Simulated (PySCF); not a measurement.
Finite-field polarisability of Tl⁺ (thallium, charge +1)

[Xe] 4f14 5d10 6s2, closed-shell 1S. All numbers are calculated (PySCF 2.14, scalar relativity by spin-free X2C-1e, in aug-cc-pVQZ-DK3 (10s9p7d4f2g, 118 functions)). Frozen: [Xe] 4f14 5d10. Energy changes in a uniform field (μhartree):

```csv
axis,F (au),HF,MP2,CCSD,CCSD(T)
x,0.0029,-101.074,-98.900,-97.347,-97.347
x,0.0058,-404.386,-395.689,-389.478,-389.478
```

Task: Derive α along x at CCSD(T) from the two fields.

Result: With ΔE = −αF²/2 − γF⁴/24, α = −(16 ΔE(F) − ΔE(2F))/(6F²) = 23.15 bohr³.

Task: And the mean polarisability at each level?

Result: HF 24.03, MP2 23.52, CCSD 23.15, CCSD(T) 23.15 bohr³.
